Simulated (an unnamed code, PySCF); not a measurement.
Gas-phase reaction (SMILES): [F][Sn]([F])([Cl])[Cl] + Cl (HCl) → [F][Sn]([Cl])([Cl])[Cl] + F (HF); hydrogen chloride cleaves one Sn-F bond, a model of a ligand-exchange step.

Geometries: B3LYP-D3(BJ)/def2-TZVP minima from the unnamed code. Cores are frozen in the correlated levels unless marked. No spin-orbit coupling. The frozen core is the preceding noble-gas configuration, with the filled d and f shells of earlier blocks. Past Kr the def2 sets carry scalar-relativistic core potentials. Basis-set limits of correlation are two-point, X^-3; Hartree-Fock from the larger set. Thermal terms are rigid-rotor harmonic-oscillator values from B3LYP-D3(BJ) frequencies (unnamed code or PySCF) at 298.15 K and 1 atm. 1 Eh = 627.5095 kcal/mol.

```
species                  E, CCSD(T)/CBS(def2-TZVPPD,def2-QZVPPD) (unnamed code) (Eh)  E, PBE0-D4/def2-TZVPD (unnamed code + dftd4) (Eh)  H - E (Eh)
-----------------------  -----------------------------------------------------  -------------------------------------------  ----------
[F][Sn]([F])([Cl])[Cl]                                             -1332.74919                                  -1334.17938     0.01431
Cl (HCl)                                                            -460.37886                                   -460.66608     0.01000
[F][Sn]([Cl])([Cl])[Cl]                                            -1692.74818                                  -1694.46664     0.01384
F (HF)                                                              -100.39266                                   -100.39487     0.01259
```

### Question
Work out ΔE and ΔH at 298.15 K at the first level, then ΔH at the second.

### Answer

1. ΔE = [(-1692.74818) + (-100.39266)] - [(-1332.74919) + (-460.37886)] = -0.01279 Eh = -8.0 kcal/mol at CCSD(T)/CBS(def2-TZVPPD,def2-QZVPPD).
2. The terms H - E add up to 0.00212 Eh, so ΔH = (-0.01279 + (0.00212))×627.5095 = -6.7 kcal/mol.
3. At PBE0-D4/def2-TZVPD the same steps give ΔE = -10.1 and ΔH = -8.7 kcal/mol, a shift of -2.0 from the first level.
4. These values are not checked against measurement here, since the tables used lack a sound gas-phase enthalpy of formation for at least one species.
